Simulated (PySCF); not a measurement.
**Question.** Write Cartesian coordinates for Ag(dadH)Cl2, `[Cl][Ag]1([Cl])<-[NH]=CC=[NH]->1` [radical] as optimised with PBE0-D3(BJ)/def2-SVP. (Doublet state.)

**Answer.** 
```xyz
11
C2H4AgCl2N2 angstrom
Ag    -1.168   -1.181    0.012
N      1.082   -0.803    0.061
C      1.451    0.407   -0.025
C      0.393    1.454    0.008
N     -0.813    1.068   -0.060
H      1.815   -1.513    0.021
H      2.500    0.725   -0.119
H      0.699    2.508    0.086
H     -1.533    1.791   -0.021
Cl    -3.491   -0.952    0.271
Cl    -0.935   -3.504   -0.234
```

Any rigid rotation of these coordinates is as good. Atoms count from 1 in this order. Ag1 (silver bonded to 2 Cl and 2 N) has angles from 71.6° to 163.4°. N2 (nitrogen bonded to Ag, C and H) is planar (angles 126.3°, 116.9° and 116.3°, sum 359.5°, 0.06 Å off the plane of its three neighbours). C3 (carbon bonded to C, N and H) is planar (angles 124.0°, 118.5° and 117.6°, sum 360.0°, 0.00 Å off the plane of its three neighbours).

Bonds between heavy atoms (Å): Ag1–N2 2.283, Ag1–N5 2.278, Ag1–Cl10 2.349, Ag1–Cl11 2.347, N2–C3 1.269, C3–C4 1.488, C4–N5 1.268.

Computed with PBE0-D3(BJ)/def2-SVP geometry optimisation, gas phase, def2 core potentials past Kr in PySCF.

Point group: C2 (tolerance 0.08 Å). No frequency check. ⟨S²⟩ = 0.755 (exact for a doublet: 0.75). Torsions: N5–Ag1–N2–C3 -3°, N2–Ag1–N5–C4 -2°, Ag1–N2–C3–C4 7°, N2–C3–C4–N5 -9°, C3–C4–N5–Ag1 7°.

Neither the SCF state along the optimisation nor the shape of the open-shell metal species was proved the lowest: other solutions of the same spin, or a structure of lower symmetry, can lie below.

Cost: the PBE0-D3(BJ)/def2-SVP geometry optimisation behind this (11 atoms in its input) took 3.3 min on one thread (processor not recorded).
